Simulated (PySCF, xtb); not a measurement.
Ga(H)2(OH)(MeCN) (C2H6GaNO), SMILES CC#N.[GaH2][OH] (of its parts, which are bonded in the computed structure), neutral, multiplicity 1.

GFN2-xTB (xtb 6.7.1) at its own geometry gives an orbital gap of 3.11 eV and a dipole moment of 7.14 D.

The structure is a stationary point at PBE-D3(BJ)/def2-SVP. The structure was generated by enumeration; whether it is a known compound was not checked.

Task: What does CAM-B3LYP/def2-TZVP (PySCF) give? (The exact figures need the calculation; the answer reports its results.)

Result: gap 9.31 eV (levels -8.77 and 0.54 eV), dipole 7.65 D.
